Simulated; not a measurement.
Family: H-ended zinc-blende GaN [110] rods of face-fused cages. All species are isolated molecules in the gas phase. Each species was relaxed from one start; no search for lower structures was made at this level.

The numbers are results of PBE-D3(BJ)/def2-SVP run with an electronic-structure code, not measurements.

```csv
species,HOMO (eV),dipole moment (D),LUMO (eV),vertical ionisation energy (Delta-SCF) (eV)
Ga7N7H20 rod of 2 cages,-5.49,12.31,-1.32,7.58
Ga11N11H28 rod of 4 cages,-4.97,23.23,-2.07,6.94
Ga15N15H36 rod of 6 cages,-4.60,34.68,-2.54,6.52
Ga19N19H44 rod of 8 cages,-4.32,47.10,-2.88,6.19
Ga23N23H52 rod of 10 cages,-4.09,60.18,-3.12,5.93
```
